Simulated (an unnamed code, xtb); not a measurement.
**Two isomers of C6H4FNSe**

We compare X, `C=C1C=C[C@](F)(C#N)[Se]1`, a singlet, with Y, `N#Cc1[se]ccc1CF`, a singlet. Both are isolated molecules in the gas phase, relaxed with PBE0-D3(BJ)/def2-SVP; the shapes shown needn't be the lowest conformers.

X (Å):

```json
{"atom": "C", "x (Å)": "-1.3886", "y (Å)": "1.5974", "z (Å)": "1.4653"}
{"atom": "C", "x (Å)": "-0.3244", "y (Å)": "0.8672", "z (Å)": "1.1058"}
{"atom": "C", "x (Å)": "-0.1352", "y (Å)": "0.2279", "z (Å)": "-0.1896"}
{"atom": "C", "x (Å)": "0.9938", "y (Å)": "-0.4631", "z (Å)": "-0.3855"}
{"atom": "C", "x (Å)": "1.9968", "y (Å)": "-0.4981", "z (Å)": "0.7322"}
{"atom": "C", "x (Å)": "2.3120", "y (Å)": "-1.8686", "z (Å)": "1.1506"}
{"atom": "F", "x (Å)": "3.1660", "y (Å)": "0.1009", "z (Å)": "0.3415"}
{"atom": "N", "x (Å)": "2.5610", "y (Å)": "-2.9546", "z (Å)": "1.4636"}
{"atom": "Se", "x (Å)": "1.1645", "y (Å)": "0.4844", "z (Å)": "2.2332"}
{"atom": "H", "x (Å)": "-1.4765", "y (Å)": "2.0654", "z (Å)": "2.4477"}
{"atom": "H", "x (Å)": "-2.2127", "y (Å)": "1.7403", "z (Å)": "0.7613"}
{"atom": "H", "x (Å)": "-0.9049", "y (Å)": "0.3326", "z (Å)": "-0.9588"}
{"atom": "H", "x (Å)": "1.2520", "y (Å)": "-0.9782", "z (Å)": "-1.3135"}
```

Y (Å):

```yaml
atoms:
  - { symbol: C, position_ang: [-0.6000, 0.7876, -1.9794] }
  - { symbol: C, position_ang: [-0.2064, 0.7216, -0.6244] }
  - { symbol: C, position_ang: [0.6519, 1.1069, 1.7513] }
  - { symbol: C, position_ang: [0.1220, -0.1359, 1.5388] }
  - { symbol: C, position_ang: [-0.3582, -0.3620, 0.2186] }
  - { symbol: C, position_ang: [-0.9349, -1.6741, -0.2182] }
  - { symbol: F, position_ang: [-1.4019, -2.3744, 0.8611] }
  - { symbol: N, position_ang: [-0.9289, 0.8347, -3.0929] }
  - { symbol: Se, position_ang: [0.6024, 2.1663, 0.2414] }
  - { symbol: H, position_ang: [1.0692, 1.4894, 2.6826] }
  - { symbol: H, position_ang: [0.0542, -0.8991, 2.3149] }
  - { symbol: H, position_ang: [-0.1583, -2.2813, -0.7173] }
  - { symbol: H, position_ang: [-1.7566, -1.5198, -0.9371] }
```

Task: Estimate E(Y) − E(X) at the level CCSD(T)/def2-SVP + ΔMP2/def2-TZVPP.

Result: Calculated at CCSD(T)/def2-SVP + ΔMP2/def2-TZVPP: E(Y) − E(X) = −18.7 kcal/mol, so structure Y lies lower.

How the difference moves with the method:

```
                             level              geometry  E(Y) − E(X) (kcal/mol)  departure from the last row (kcal/mol)  job, with rough time for the two
                          GFN2-xTB              GFN2-xTB                     −22.3                                    −3.6                      optimisation
                         HF/STO-3G              GFN2-xTB                     −19.2                                    −0.6              single point, 0.64 s
                r2SCAN-D4/def2-SVP              GFN2-xTB                     −22.5                                    −3.9               single point, 5.3 s
              PBE0-D3(BJ)/def2-SVP  PBE0-D3(BJ)/def2-SVP                     −22.2                                    −3.5                optimisation, 75 s
                       HF/def2-SVP  PBE0-D3(BJ)/def2-SVP                     −18.9                                    −0.2           part of the CCSD(T) run
                      MP2/def2-SVP  PBE0-D3(BJ)/def2-SVP                     −24.3                                    −5.7           part of the CCSD(T) run
                  CCSD(T)/def2-SVP  PBE0-D3(BJ)/def2-SVP                     −19.3                                    −0.6                      single point
CCSD(T)/def2-SVP + ΔMP2/def2-TZVPP  PBE0-D3(BJ)/def2-SVP                     −18.7                                                       single point, 3 min
```

As drawn, Y has 2 C∷Se, 3 C∷C in place of 2 C=C, 1 C–C, 2 C–Se (∷ is an aromatic bond). Structure X has a 5-membered ring, Y a 5-membered ring (with an aromatic ring).

The levels shown agree on the order. The largest departure from CCSD(T)/def2-SVP + ΔMP2/def2-TZVPP is that of MP2/def2-SVP, 5.7 kcal/mol. The last row adds to CCSD(T) the change of the MP2 difference between the two basis sets, here +0.6 kcal/mol.

With thermal terms from frequencies at re-optimised GFN2-xTB minima (ideal gas, soft modes damped towards free rotors, one conformer each, 298.15 K, 1 atm): on the last row, ΔE + ΔZPE = −17.7, ΔH = −17.8, ΔG = −18.0 kcal/mol.

The correlated steps freeze 17 core orbitals; the filled d shell of Se is correlated, in a basis made for valence electrons. Mirror images aren't counted in ΔG. Run with the unnamed code, xtb 6.7.1; the last row on 4 threads of Arm Neoverse V2 on a shared host.
